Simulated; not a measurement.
Reactions of `C[O][Sn]([F])([F])[O]C`.

Gas-phase electronic energies from the program, PBE0-D4/def2-TZVP geometries. CCSD(T)/CBS adds triple-zeta CCSD(T) − MP2 to the extrapolated MP2 energy (def2 sets, frozen cores). DFT in def2-TZVPP. Elements past krypton have def2 core potentials. For Ge, Hf, Sn outer-core shells are correlated without core-valence functions, which leaves a few kJ/mol of doubt a bond. Scalar relativity is left out up to krypton. Each species was taken in one conformer, which may not be the lowest.

| reaction | PBE-D4 (kcal/mol) | CCSD(T)/CBS(def2) (kcal/mol) |
| --- | --- | --- |
| `C[O][Sn]([F])([F])[O]C` + `C[N](C)[Hf]([Cl])([Cl])[CH2][Si](C)(C)C` → `C[O][Sn]([F])([CH2][Si](C)(C)C)[O]C` + `C[N](C)[Hf]([F])([Cl])[Cl]` | -43.1 | -42.1 |
| `C[O][Sn]([F])([F])[O]C` + `N[SiH2]N[SiH2]Cl` → `C[O][Sn]([NH2])([F])[F]` + `CO[SiH2]N[SiH2]Cl` | -9.5 | -9.9 |
| `C[O][Sn]([F])([F])[O]C` + `C=C(N)Cl` → `C[O][Sn]([NH2])([F])[F]` + `C=C(Cl)OC` | 2.8 | 3.0 |
| `C[O][Sn]([F])([F])[O]C` + `C[SiH](Cl)[GeH3]` → `C[O][Sn]([F])([F])[GeH3]` + `CO[SiH](C)Cl` | -34.5 | -35.6 |

Largest T1 diagnostic: 0.015, for `C[O][Sn]([F])([F])[O]C`.

Wall-clock times of runs on species here: PBE0-D4/def2-TZVP vibrational analysis (7 runs), 77 s to 2.6 min each. They ran on 2 to 4 threads of various AMD EPYC and Arm Neoverse processors (where recorded), plus one NVIDIA H100 GPU for 4 of the runs. Some shared hosts and GPUs; development build.
